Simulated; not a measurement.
Gas-phase electronic energies from the program, PBE0-D4/def2-TZVP geometries. CCSD(T)/CBS adds triple-zeta CCSD(T) − MP2 to the extrapolated MP2 energy (def2 sets, frozen cores). This one scheme is used for every species. Functionals use def2-TZVPP. B3LYP here is the variant with VWN-RPA as its local correlation; programs differ in this. For Ge outer-core shells are correlated without core-valence functions, which leaves a few kJ/mol of doubt a bond. Scalar relativity is left out up to krypton. One conformer a species, not always the lowest.

Reaction (substitution at a C–Ge bond): `[F][AlH][CH2][GeH3]` + H₂S → `[F][AlH][CH2]S` + GeH₄

```tsv
species	B3LYP-D4 energy (Eh)
`[F][AlH][CH2][GeH3]`	-2461.21958
H₂S	-399.42766
`[F][AlH][CH2]S`	-781.18221
GeH₄	-2079.44537
```

(1) Work out ΔE.

Largest T1 diagnostic among the species: 0.012.

Answers

(1) ΔE = (-781.18221) + (-2079.44537) − (-2461.21958) − (-399.42766) = 0.01966 Eh = +12.3 kcal/mol. CCSD(T)/CBS gives +14.3 kcal/mol.

In def2-TZVPP, CCSD(T) changes the Hartree–Fock value by +2.0 kcal/mol (the triples alone add +0.0 kcal/mol) and MP2 changes it by +2.5 kcal/mol. Leaving LDA and LC-ωPBE aside and taking each functional with its dispersion term where it has one, the values, not all of them listed here, spread over 2.3 kcal/mol, from revPBE-D4 to PBE-QIDH.

Wall-clock times of runs on species here (3 to 10 atoms): revPBE-D4/def2-TZVPP single point (4 runs), 0.15 to 2.6 s each; PBE0-D4/def2-TZVPP single point (4 runs), 0.25 to 3.7 s each; PBE0-D4/def2-TZVP relaxation (4 runs), 0.6 to 58 s each; PBE0-D4/def2-TZVP vibrational analysis (4 runs), 2.9 s to 2.3 min each. They ran on 2 to 4 threads of Arm Neoverse V1 (where recorded). Some hosts were shared, and the program was a development build.
